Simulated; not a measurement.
Reactions of `C[SiH2][SiH]1C=N1`.

Gas-phase electronic energies from the program, PBE0-D4/def2-TZVP geometries. CCSD(T)/CBS is the MP2 limit (def2-TZVPP, def2-QZVPP) plus CCSD(T) − MP2 in def2-TZVPP, frozen cores. This one scheme is used for every species, atoms too. DFT in def2-TZVPP. Open shells (•) are unrestricted, without spin–orbit coupling. Spin–orbit coupling would lower the free atoms: a little for C, Si. def2 core potentials past Kr. For Br, Ga, Sn outer-core shells are correlated without core-valence functions, so the limit isn't a true one: a few kJ/mol of doubt a bond, and 10 to 20 or more in all where bonds break to atoms. Scalar relativity is left out up to krypton. Each species was taken in one conformer, which may not be the lowest.

```tsv
reaction	CCSD(T)/CBS(def2) (kcal/mol)
`C[SiH2][SiH]1C=N1` → `C[SiH]1C=N1` + `[SiH2]`	56.5
`C[SiH2][SiH]1C=N1` + `[F][GaH2]` → `F[SiH]1C=N1` + `C[SiH2][GaH2]`	?
`C[SiH2][SiH]1C=N1` + H–F → `F[SiH]1C=N1` + `C[SiH3]`	-29.1
`C[SiH2][SiH]1C=N1` → `NC1=C[SiH]1[SiH3]`	?
`C[SiH2][SiH]1C=N1` + `F[Si](F)(F)Br` → `Br[SiH]1C=N1` + `C[SiH2][Si](F)(F)F`	1.3
`C[SiH2][SiH]1C=N1` + `[OH][GaH][Cl]` → `C[SiH2][GaH][Cl]` + `O[SiH]1C=N1`	-10.3
`C[SiH2][SiH]1C=N1` + `[CH3][SnH]([OH])[OH]` → `C[O][SnH]([CH3])[OH]` + `[SiH3][SiH]1C=N1`	24.9
`C[SiH2][SiH]1C=N1` + `O[SiH2]N[SiH3]` → `[SiH3][SiH]1C=N1` + `C[SiH2]N[SiH2]O`	-1.5
`C[SiH2][SiH]1C=N1` + `CN[SiH](O)O` → `C[SiH2]N[SiH](O)O` + `C[SiH]1C=N1`	?
`C[SiH2][SiH]1C=N1` → 2 C• + 7 H• + N• + 2 Si•	1016.0
```

**Question.** Fill in the missing values. (An estimate is asked.)

**Answer.** The program gave: `C[SiH2][SiH]1C=N1` + `[F][GaH2]` → `F[SiH]1C=N1` + `C[SiH2][GaH2]`: -9.0 kcal/mol; `C[SiH2][SiH]1C=N1` → `NC1=C[SiH]1[SiH3]`: +13.0 kcal/mol; `C[SiH2][SiH]1C=N1` + `CN[SiH](O)O` → `C[SiH2]N[SiH](O)O` + `C[SiH]1C=N1`: -33.5 kcal/mol.

Largest T1 diagnostic: 0.017, for `[SiH3][SiH]1C=N1`.

Wall-clock times of runs on species here (2 to 11 atoms): CCSD(T)/def2-QZVPP single point (3 runs), 0.75 to 7 s each on 2 threads, plus one NVIDIA H100 GPU for one of the runs; PBE0-D4/def2-TZVP vibrational analysis (15 runs), 0.9 s to 4.8 min each on 2 to 4 threads. They ran on various Arm Neoverse and Intel Xeon processors (where recorded). Some hosts and some GPUs were shared, and the program was a development build.
